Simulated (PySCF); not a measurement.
# Löwdin shares of the frontier orbitals

Species: C₄H₉F₃Si₂.
Structure used (PBE0-D3(BJ)/def2-SVP), in Å, numbered top down from 1:
```
atom  x, y, z in Å
C1    -3.2602   -1.4710   -0.4179
C2    -2.6176   -0.2994   -0.4900
Si3   -0.7684   -0.1438   -0.7161
C4    -0.0147    0.7138    0.7937
Si5    1.7399    1.3344    0.6581
C6     2.8847   -0.1138    0.0865
F7     2.5369   -0.5588   -1.1365
F8     4.1730    0.2490    0.0209
F9     2.8090   -1.1662    0.9188
H10   -2.7303   -2.4265   -0.4997
H11   -4.3452   -1.5336   -0.2752
H12   -3.2127    0.6203   -0.4008
H13   -0.4641    0.6777   -1.9298
H14   -0.1903   -1.5100   -0.8762
H15   -0.6505    1.5853    1.0340
H16   -0.0907    0.0277    1.6548
H17    1.8819    2.4010   -0.3739
H18    2.2896    1.8047    1.9623
```

Computed with TDDFT B3LYP/def2-SVPD, vertical, gas phase, core orbitals frozen in the response (PySCF 2.14.0, density-fitted response routines).

Kohn–Sham orbitals with the atoms that hold most of them (Löwdin shares over 4%, at most four atoms; ? is withheld):

| orbital | ε (eV) | atoms |
| --- | --- | --- |
| HOMO-3 | -9.29 | Si3 27%, H14 22%, H13 11%, C4 8% |
| HOMO-2 | -9.04 | C4 15%, Si5 14%, C6 12%, Si3 12% |
| HOMO-1 | -8.65 | ? |
| HOMO | -7.83 | C1 36%, C2 36%, Si3 7%, C4 6% |
| LUMO | ? | ? |
| LUMO+1 | -0.01 | Si5 23%, Si3 12%, C4 11%, H15 10% |
| LUMO+2 | 0.29 | Si5 32%, H18 14%, H17 10%, C6 8% |

Q: Which atoms hold the HOMO-1, and with what shares?

A: C2 (bonded to C, Si and H) 27%; Si3 (bonded to 2 C and 2 H) 17%; C1 (bonded to C and 2 H) 12%; C4 (bonded to 2 Si and 2 H) 11%. By element: carbon 50% or more, silicon 17% or more.

Q: Which atoms hold the LUMO, and with what shares?

A: C1 (bonded to C and 2 H) 36%; C2 (bonded to C, Si and H) 30%; Si3 (bonded to 2 C and 2 H) 8%; H11 (bonded to C) 5%. By element: carbon 66% or more, silicon 8% or more, hydrogen 5% or more.

Q: What is the LUMO energy, and the HOMO–LUMO gap?

A: ε(LUMO) = -0.89 eV; the gap is 6.95 eV (0.2553 hartree).

Q: The HOMO–LUMO gap is 6.95 eV. Where does the response calculation put the lowest singlet, and from which orbitals?

A: S1 is at 6.49 eV (f = 0.023), 0.45 eV below the gap, made of HOMO-1→LUMO (92%). Its leading pair isn't HOMO and LUMO; the energies of that pair differ by 7.76 eV. Without the coupling terms of the response equations the lowest excitation would equal the gap.

Q: One configuration dominates each of S1 and S2. Which, and how do the shares of the two leading atoms of either orbital change from the occupied to the empty one?

A: 
- S1 (6.49 eV, f 0.023), HOMO-1→LUMO (92%): C2 27% → 30%, Si3 17% → 8%, C1 12% → 36%
- S2 (6.82 eV, f 0.403), HOMO→LUMO (76%): C1 36% → 36%, C2 36% → 30%

Löwdin shares depend on the basis, the more so with diffuse functions.

One conformer stands for the species.

Timing: the TDDFT B3LYP/def2-SVPD run behind this (18 atoms in its input) took 11 min on one thread of Intel Xeon at 2.5 GHz, with a peak memory of 1.2 GiB. The host was shared, so the time is rough.
